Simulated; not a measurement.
The numbers below are computed, except where a source is named.
All-electron atom: Ac7+ in [Hg] 6p2 (the NIST ground configuration). Level of theory: Dirac Kohn-Sham, relativistic LDA (MacDonald-Vosko exchange, VWN5 correlation), spin-unpolarised, spherical densities, finite nucleus; open shells fill j = l - 1/2 first; Fermi nuclear charge, rms radius 5.6697 fm (a radial shooting solver on a logarithmic mesh with Libxc functionals).

Radial electron density D(r) = 4 pi r^2 rho(r):

r (bohr),D(r) (e/bohr)
0.0005648,8.495
0.0007532,12.82
0.001013,19.29
0.001351,28.23
0.001816,40.85
0.002422,56.91
0.003256,77.06
0.004343,98.60
0.005839,119.1
0.007788,132.3
0.01047,134.3
0.01397,126.2
0.01878,118.9
0.02504,128.4
0.03367,155.4
0.04491,170.4
0.06038,152.3
0.08053,137.3
0.1083,158.4
0.1444,153.4
0.1942,105.9
0.259,107.0
0.3454,110.4
0.4643,63.01
0.6193,37.46
0.8327,29.38
1.111,16.21
1.493,7.051
1.991,2.341
2.677,0.3234
3.571,0.01348

D(r) has 4 maxima, at r = 0.00944, 0.0446, 0.123, 0.309 bohr, and minima at 0.0191, 0.0780, 0.221 bohr, inside which lie 2.06, 10.91, 30.19 electrons.

The run behind this took 0.15 s of wall time on one thread (processor not recorded).
